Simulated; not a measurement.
Reactions of AsFH4Sn (`[F][SnH2][AsH2]`).

Gas-phase electronic energies from the program, PBE0-D4/def2-TZVP geometries. CBS: MP2 limit from def2 TZ/QZ plus the TZ coupled-cluster correction, frozen cores. This one scheme is used for every species. DFT in def2-TZVPP. B3LYP here is the variant with VWN-RPA as its local correlation; programs differ in this. Elements past krypton have def2 core potentials. For As, Se, Sn outer-core shells are correlated without core-valence functions, which leaves a few kJ/mol of doubt a bond. Scalar relativity is left out up to krypton. Each species was taken in one conformer, which may not be the lowest.

```
                                                                  reaction  MP2/CBS(def2) (kcal/mol)  ωB97M-V (kcal/mol)  B3LYP-D4 (kcal/mol)  PBE-D4 (kcal/mol)  CCSD(T)/CBS(def2) (kcal/mol)
         `[F][SnH2][AsH2]` + `CC[Se]C` → `C[Se][AsH2]` + `C[CH2][SnH2][F]`                       1.0                 0.7                  0.5                0.8                           0.9
                  `[F][SnH2][AsH2]` + `OCO` → `[OH][SnH2][F]` + `OC[AsH2]`                       5.3                 7.2                  7.6                8.2                           6.0
      `[F][SnH2][AsH2]` + `O[SiH2]CS` → `[F][SnH2][SH]` + `O[SiH2]C[AsH2]`                      -8.5                -7.7                 -6.8               -6.4                          -8.1
  `[F][SnH2][AsH2]` + `NC([SiH3])S` → `NC([SiH3])[AsH2]` + `[F][SnH2][SH]`                      -5.1                -4.4                 -3.8               -3.1                          -4.9
                     `[F][SnH2][AsH2]` + NH₃ → `[NH2][SnH2][F]` + `[AsH3]`                      13.5                12.1                 13.2               14.1                          12.7
`[F][SnH2][AsH2]` + `[SiH3][SiH2]S` → `[SiH3][SiH](S)[AsH2]` + `[F][SnH3]`                       5.7                 4.9                  5.3                4.4                           5.7
           `[F][SnH2][AsH2]` + `C=C(N)O` → `C=[C](N)[SnH2][F]` + `O[AsH2]`                      14.4                15.8                 15.7               17.0                          14.6
             `[F][SnH2][AsH2]` + `O[SiH3]` → `[F][SnH3]` + `O[SiH2][AsH2]`                       9.5                 7.2                  8.2                7.1                           8.5
       `[F][SnH2][AsH2]` + `OC(F)(F)F` → `[F][SnH2][C](F)(F)F` + `O[AsH2]`                      30.5                29.3                 27.8               28.1                          29.7
                `[F][SnH2][AsH2]` + `C[SeH]` → `C[Se][AsH2]` + `[F][SnH3]`                       7.2                 5.9                  5.6                5.9                           7.1
```

Largest T1 diagnostic: 0.014, for `[OH][SnH2][F]`.

Wall times of runs on species here (4 to 12 atoms): PBE-D4/def2-TZVPP single point (26 runs), 0.35 to 5.5 s each on 2 to 4 threads; PBE0-D4/def2-TZVPP single point (26 runs), 0.35 to 6 s each on 2 to 4 threads; B97M-V/def2-TZVPP single point (19 runs), 1 to 14 s each on 2 to 4 threads; wB97M-V/def2-TZVPP single point (26 runs), 1.1 to 24 s each on 2 to 4 threads; CCSD(T)/def2-TZVPP single point (26 runs), 0.95 s to 4.2 min each on 2 to 4 threads, plus one NVIDIA H100 GPU for 4 of the runs; PBE0-D4/def2-TZVP vibrational analysis (19 runs), 4.7 s to 2.9 min each on 2 to 4 threads, plus one NVIDIA H100 GPU for one of the runs. They ran on various AMD EPYC, Arm Neoverse and Intel Xeon processors (where recorded). Some hosts and some GPUs were shared, and the program was a development build.
